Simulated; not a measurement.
The numbers below are computed, except where a source is named.
Question: Coulomb parameter of the 4d shell of the zirconium ion Zr+ in the model configuration [Kr] 4d0.5 5s1 5p1.5, as a second difference U = [E(n + 0.25) + E(n - 0.25) - 2 E(n)] / (0.25)^2 with all orbitals relaxed. "Bare": the charge of the atom changes with n. "Screened": the 5p shell takes up the change at fixed total charge, which measures U(4d,4d) + U(5p,5p) - 2 U(4d,5p). Level of theory: scalar-relativistic Kohn-Sham, r2SCAN, spin-unpolarised, spherical densities, finite nucleus; meta-GGA in the generalised Kohn-Sham scheme; Fermi nuclear charge, rms radius 4.2694 fm (a radial shooting solver on a logarithmic mesh with Libxc functionals). Estimate both.

Answer: U(bare) = 9.550 eV, U(screened by 5p) = 1.886 eV, against the Slater integral F0(4d,4d) = 12.845 eV with frozen orbitals.

Run times: 5 timed runs behind this needed 0.11 s of wall time each, on one thread (processor not recorded).
